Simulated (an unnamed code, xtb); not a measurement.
Reaction 2 R1 → P1, each structure at its B3LYP-D3(BJ)/def2-SVP stationary point, reached from a drawn start (curvature not checked).
R1, AlCl3 (SMILES [Cl][Al]([Cl])[Cl]) (charge 0, multiplicity 1):
```xyz
4

Al     0.000     0.000     0.000
Cl     2.085     0.000     0.000
Cl    -1.042     1.805     0.000
Cl    -1.042    -1.805     0.000
```
P1, Al2Cl6 (SMILES [Cl][Al-]1([Cl])[Cl+][Al-]([Cl])([Cl])[Cl+]1) (charge 0, multiplicity 1):
```xyz
8

Al     0.00000     0.00000     1.61052
Al     0.00000     0.00000    -1.61052
Cl     1.63115     0.00000     0.00000
Cl    -1.63115     0.00000     0.00000
Cl     0.00000     1.83334     2.61066
Cl     0.00000    -1.83334     2.61066
Cl     0.00000     1.83334    -2.61066
Cl     0.00000    -1.83334    -2.61066
```

P less R. No zero-point or thermal terms.

Correlated levels freeze the cores. CBS: X⁻³ extrapolation of the correlation energy, Hartree–Fock from the larger set.

Run with the unnamed code with Gaussian orbitals; xtb for the GFN methods. All values are computed, each at the level named.

The comparison value is -31.50 kcal/mol (MP2/CBS(cc-pV(T+d)Z, cc-pV(Q+d)Z) + ΔCCSD(T)/cc-pV(T+d)Z). It is a level with limits of its own, not the exact answer.

Task: Order these levels by how close they come to the comparison value for the reaction energy, closest first: PBE/def2-TZVPP, HF/cc-pV(D+d)Z, HF/cc-pV(T+d)Z, B3LYP/def2-TZVPP, GFN2-xTB. Give each level's value less the comparison value.

Result: GFN2-xTB (3.35 kcal/mol), PBE/def2-TZVPP (4.25 kcal/mol), B3LYP/def2-TZVPP (9.15 kcal/mol), HF/cc-pV(T+d)Z (11.69 kcal/mol), HF/cc-pV(D+d)Z (13.53 kcal/mol)
